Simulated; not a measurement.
All-electron atom: the actinium ion Ac+ in [Rn] 6d0.5 7s1.5 (fractional occupations, a model configuration).

Method: scalar-relativistic Kohn-Sham, PBE, spin-unpolarised, spherical densities, point nucleus; computed with a radial shooting solver on a logarithmic mesh with Libxc functionals.

Energy parts (hartree):
| part | energy |
|---|---|
| total | -25703.6692 |
| kinetic | 29867.5269 |
| electron-nucleus | -64741.1339 |
| Hartree | 9614.5485 |
| exchange-correlation | -444.6107 |

Orbitals (lengths in bohr, moments of r in powers of bohr):
| orbital | occ. | eigenvalue (hartree) | <1/r> |
|---|---|---|---|
| 1s | 2 | -3936.998 | 116.0 |
| 2s | 2 | -726.9856 | 27.31 |
| 2p | 6 | -610.2018 | 23.16 |
| 3s | 2 | -181.4657 | 10.09 |
| 3p | 6 | -148.7771 | 8.908 |
| 3d | 10 | -119.0498 | 8.296 |
| 4s | 2 | -45.26978 | 4.385 |
| 4p | 6 | -34.58365 | 3.884 |
| 4d | 10 | -23.36281 | 3.506 |
| 4f | 14 | -11.29120 | 3.154 |
| 5s | 2 | -9.89517 | 1.944 |
| 5p | 6 | -6.67388 | 1.679 |
| 5d | 10 | -3.18233 | 1.372 |
| 6s | 2 | -1.72754 | 0.8198 |
| 6p | 6 | -0.97170 | 0.6552 |
| 7s | 1.5 | -0.32960 | 0.3160 |
| 6d | 0.5 | -0.28769 | 0.4037 |

The highest occupied level is 6d at -7.828 eV. Summed over all electrons, <r^2> = 85.46 bohr^2, which gives a Langevin (diamagnetic) susceptibility term of -67.7 x 10^-6 cm^3/mol.

Cost: the run behind this needed 0.21 s of wall time on one thread (processor not recorded).
